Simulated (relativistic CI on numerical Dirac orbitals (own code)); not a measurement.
# Electric-dipole transitions in Ac XLIX

Method of calculation: Dirac-Coulomb-Breit CI, orbitals from a KLI potential per configuration, a model potential for QED, unscaled Slater integrals (own radial code, finite nucleus).

Configuration list (outside the closed core [Ar] 3d10): 4s2 4p6 4d5, 4s2 4p6 4d4 4f, 4s2 4p5 4d6, 4s2 4p5 4d5 4f, 4s 4p6 4d6, 4s 4p6 4d5 4f, 4s2 4p6 4d4 5s, 4s2 4p6 4d3 4f 5s, 4s2 4p6 4d4 5p, 4s2 4p6 4d4 5d, 4s2 4p5 4d5 5s, 4p6 4d6 4f, 4s2 4p6 4d4 5f, 4s2 4p6 4d3 5s 5p, 4s 4p6 4d4 4f 5s, 4s2 4p6 4d4 5g, 4s2 4p6 4d4 6s, 4p6 4d7, 4p5 4d8, 4p5 4d7 4f, 4s2 4p6 4d3 5s2, 4s2 4p6 4d2 4f 5s2, 4s2 4p5 4d3 4f 5s2, 4s 4p6 4d3 4f 5s2. Double excitations out of closed p, d and f shells are left out; levels of such configurations are missing from the list, as are those of other unlisted configurations, and high levels can miss mixing partners. These lack a partner that the ground configuration has and come out too high: 4s2 4p5 4d5 5s.

| λ vac (nm) | Lower | Upper | A (s⁻¹) | E lower (Ry) | E upper (Ry) |
| --- | --- | --- | --- | --- | --- |
| 3.4542 | 4s2 4p6 4d5 2G_9/2 [6] | 4s2 4p6 4d4 4f 2G°_9/2 [327] | 7.84e+11 | 3.7044 | 30.0855 |
| 3.4564 | 4s2 4p6 4d5 6S_5/2 [2] | 4s2 4p6 4d4 4f 2D°_3/2 [293] | 1.78e+12 | 2.9748 | 29.3392 |
| 3.4572 | 4s2 4p6 4d5 4D_3/2 [5] | 4s2 4p6 4d4 4f 4F°_3/2 [318] | 2.90e+12 | 3.5134 | 29.8720 |
| 3.4631 | 4s2 4p6 4d5 6S_5/2 [2] | 4s2 4p6 4d4 4f 4D°_7/2 [289] | 2.04e+12 | 2.9748 | 29.2885 |
| 3.4672 | 4s2 4p6 4d5 4G_7/2 [3] | 4s2 4p6 4d4 4f 2G°_9/2 [309] | 8.32e+11 | 3.4315 | 29.7138 |
| 3.4701 | 4s2 4p6 4d5 2D_5/2 [1] | 4s2 4p6 4d4 4f 2F°_5/2 [148] | 5.90e+12 | 0.0000 | 26.2606 |
| 3.4728 | 4s2 4p6 4d5 4G_7/2 [3] | 4s2 4p6 4d4 4f 2F°_7/2 [306] | 6.90e+11 | 3.4315 | 29.6718 |
| 3.4731 | 4s2 4p6 4d5 2H_11/2 [4] | 4s2 4p6 4d4 4f 2H°_11/2 [310] | 1.75e+12 | 3.4968 | 29.7344 |
| 3.4787 | 4s2 4p6 4d5 4G_7/2 [3] | 4s2 4p6 4d4 4f 2F°_7/2 [305] | 1.92e+12 | 3.4315 | 29.6268 |
| 3.4834 | 4s2 4p6 4d5 2D_5/2 [1] | 4s2 4p6 4d4 4f 2D°_3/2 [144] | 4.90e+12 | 0.0000 | 26.1599 |
| 3.4836 | 4s2 4p6 4d5 4P_1/2 [9] | 4s2 4p6 4d4 4f 2P°_1/2 [331] | 3.67e+12 | 4.0302 | 30.1888 |
| 3.4909 | 4s2 4p6 4d5 6S_5/2 [2] | 4s2 4p6 4d4 4f 4P°_3/2 [281] | 3.02e+12 | 2.9748 | 29.0789 |
| 3.4922 | 4s2 4p6 4d5 2G_9/2 [6] | 4s2 4p6 4d4 4f 4F°_9/2 [313] | 8.63e+11 | 3.7044 | 29.7988 |
| 3.4932 | 4s2 4p6 4d5 4G_7/2 [3] | 4s2 4p5 4d6 2D°_5/2 [302] | 1.40e+12 | 3.4315 | 29.5182 |
| 3.4945 | 4s2 4p6 4d5 2D_5/2 [7] | 4s2 4p6 4d4 4f 2G°_7/2 [320] | 1.82e+12 | 3.8708 | 29.9477 |
| 3.4961 | 4s2 4p6 4d5 2F_7/2 [8] | 4s2 4p6 4d4 4f 2G°_9/2 [327] | 4.72e+12 | 4.0205 | 30.0855 |
| 3.4970 | 4s2 4p6 4d5 6S_5/2 [2] | 4s2 4p6 4d4 4f 6P°_5/2 [278] | 3.98e+12 | 2.9748 | 29.0331 |
| 3.4988 | 4s2 4p6 4d5 2D_5/2 [7] | 4s2 4p6 4d4 4f 2F°_5/2 [319] | 3.18e+12 | 3.8708 | 29.9162 |
| 3.4990 | 4s2 4p6 4d5 2D_5/2 [1] | 4s2 4p6 4d4 4f 2F°_7/2 [137] | 5.15e+12 | 0.0000 | 26.0439 |
| 3.5008 | 4s2 4p6 4d5 2G_9/2 [6] | 4s2 4p6 4d4 4f 2H°_11/2 [310] | 3.29e+12 | 3.7044 | 29.7344 |
| 3.5021 | 4s2 4p6 4d5 2D_3/2 [10] | 4s2 4p6 4d4 4f 2F°_5/2 [361] | 5.00e+12 | 4.7876 | 30.8080 |
| 3.5036 | 4s2 4p6 4d5 2G_9/2 [6] | 4s2 4p6 4d4 4f 2G°_9/2 [309] | 2.06e+12 | 3.7044 | 29.7138 |
| 3.5047 | 4s2 4p6 4d5 2D_5/2 [7] | 4s2 4p6 4d4 4f 4F°_3/2 [318] | 2.35e+12 | 3.8708 | 29.8720 |
| 3.5059 | 4s2 4p6 4d5 4G_7/2 [3] | 4s2 4p6 4d4 4f 4D°_5/2 [298] | 2.56e+12 | 3.4315 | 29.4237 |
| 3.5078 | 4s2 4p6 4d5 2H_11/2 [4] | 4s2 4p6 4d4 4f 2I°_13/2 [300] | 4.97e+12 | 3.4968 | 29.4750 |
| 3.5147 | 4s2 4p6 4d5 2F_7/2 [8] | 4s2 4p6 4d4 4f 2G°_7/2 [320] | 2.12e+12 | 4.0205 | 29.9477 |
| 3.5150 | 4s2 4p6 4d5 4D_3/2 [5] | 4s2 4p6 4d4 4f 4F°_5/2 [299] | 3.65e+12 | 3.5134 | 29.4383 |
| 3.5154 | 4s2 4p6 4d5 2G_9/2 [6] | 4s2 4p6 4d4 4f 2F°_7/2 [305] | 2.95e+12 | 3.7044 | 29.6268 |
| 3.5190 | 4s2 4p6 4d5 2F_7/2 [8] | 4s2 4p6 4d4 4f 2F°_5/2 [319] | 1.34e+12 | 4.0205 | 29.9162 |
| 3.5222 | 4s2 4p6 4d5 4G_7/2 [3] | 4s2 4p6 4d4 4f 4F°_9/2 [291] | 1.51e+12 | 3.4315 | 29.3037 |
| 3.5288 | 4s2 4p6 4d5 2H_11/2 [4] | 4s2 4p6 4d4 4f 4G°_11/2 [292] | 1.05e+12 | 3.4968 | 29.3208 |
| 3.5319 | 4s2 4p6 4d5 2H_11/2 [4] | 4s2 4p6 4d4 4f 2H°_11/2 [290] | 2.06e+12 | 3.4968 | 29.2979 |
| 3.5319 | 4s2 4p6 4d5 2D_5/2 [7] | 4s2 4p6 4d4 4f 2F°_7/2 [306] | 1.40e+12 | 3.8708 | 29.6718 |
| 3.5320 | 4s2 4p6 4d5 6S_5/2 [2] | 4s2 4p6 4d4 4f 6P°_7/2 [268] | 8.29e+11 | 2.9748 | 28.7747 |
| 3.5432 | 4s2 4p6 4d5 4G_7/2 [3] | 4s2 4p6 4d4 4f 4G°_9/2 [283] | 1.49e+12 | 3.4315 | 29.1502 |
| 3.5486 | 4s2 4p6 4d5 2D_3/2 [10] | 4s2 4p6 4d4 4f 2D°_3/2 [345] | 3.64e+12 | 4.7876 | 30.4675 |
| 3.5522 | 4s2 4p6 4d5 2H_11/2 [4] | 4s2 4p6 4d4 4f 4G°_9/2 [283] | 1.02e+12 | 3.4968 | 29.1502 |
| 3.5525 | 4s2 4p6 4d5 2F_7/2 [8] | 4s2 4p6 4d4 4f 2F°_7/2 [306] | 1.31e+12 | 4.0205 | 29.6718 |
| 3.5605 | 4s2 4p6 4d5 2G_9/2 [6] | 4s2 4p6 4d4 4f 2H°_11/2 [290] | 8.85e+11 | 3.7044 | 29.2979 |
| 3.6348 | 4s2 4p6 4d5 2G_9/2 [6] | 4s2 4p6 4d4 4f 6P°_7/2 [268] | 6.66e+11 | 3.7044 | 28.7747 |
| 3.7261 | 4s2 4p6 4d5 4G_9/2 [14] | 4s2 4p6 4d4 4f 2H°_11/2 [381] | 7.42e+11 | 6.8250 | 31.2817 |
| 3.7371 | 4s2 4p6 4d5 2I_13/2 [15] | 4s2 4p6 4d4 4f 2I°_13/2 [384] | 9.13e+11 | 6.9650 | 31.3496 |
| 3.8469 | 4s2 4p6 4d5 2H_11/2 [4] | 4s2 4p6 4d4 4f 2G°_9/2 [191] | 4.38e+11 | 3.4968 | 27.1854 |
| 4.0609 | 4s2 4p6 4d5 2I_13/2 [15] | 4s2 4p5 4d6 2H°_11/2 [296] | 9.09e+11 | 6.9650 | 29.4048 |
| 4.3000 | 4s2 4p6 4d5 2H_11/2 [4] | 4s2 4p6 4d4 4f 2K°_13/2 [105] | 2.57e+11 | 3.4968 | 24.6891 |

Terms are leading LS components. Brackets give the number of a level in order of energy, since labels repeat. The list gives strong lines, with weight on those to low levels, without lines whose two gauges differ by over a factor of 2.5, among the lowest 400 of 10805 levels, so that lines to higher ones, which can be the strongest, are missing. Levels whose partners in the same complex of configurations lie outside the list can be far off, and so can their lines. Rates are taken at the computed energies, electric ones in the length gauge.

At this charge energies of transitions that change n are usually good to better than 1 %, and those within a shell (Δn = 0) to a few per cent.

LS names give the leading component of a level, which can be under half, so a name can repeat, a term be missing and a line seem to break the LS rules.

Timing: the calculation behind this took 17 s on one thread of Intel Xeon Platinum 8375C (Ice Lake). The host was shared with other jobs, which can slow a run.
